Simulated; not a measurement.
Question: Excited configurations of Rf3+: one electron is placed in a higher orbital outside [Rn] 5f14. The ground configuration is [Rn] 5f14 7s1. Calculated with a radial shooting solver on a logarithmic mesh with Libxc functionals: scalar-relativistic Kohn-Sham, PBE, spin-unpolarised, spherical densities, point nucleus. Excitation = E - E(ground); binding = E(ion) - E, where the ion is the core of charge +4; n* = 4/sqrt(2 binding) in atomic units, and the quantum defect is n - n*.

outer orbital  excitation (eV)  binding (eV)     n*  quantum defect  eigenvalue (eV)  <r> (bohr)
6d                       1.417        30.676  2.664           3.336          -25.528       2.160
7p                       8.828        23.265  3.059           3.941          -20.278       3.445
7d                      16.738        15.355  3.765           3.235          -13.427       4.785
7f                      22.887         9.206  4.863           2.137           -7.998       7.553

Estimate the row for 6f.

Answer: excitation (eV) 18.137; binding (eV) 13.956; n* 3.949; quantum defect 2.051; eigenvalue (eV) -11.669; <r> (bohr) 4.357. The Delta-SCF ionisation energy is 32.093 eV (NIST Atomic Spectra Database: 31.87 eV, theoretical). Self-interaction in the functional shifts the binding energies and quantum defects, so they are the method's values and not measured ones. Spin polarisation and multiplet splitting are left out, so open shells lie too high by an amount that depends on their filling.

Beside tabulated values, note that spin-unpolarised runs miss the spin-polarisation part of the exchange energy of open shells, and scalar-relativistic runs lack spin-orbit coupling.

Timing: 7 timed runs behind this took 0.27 to 0.29 s of wall time each (median 0.28 s), on one thread (processor not recorded).
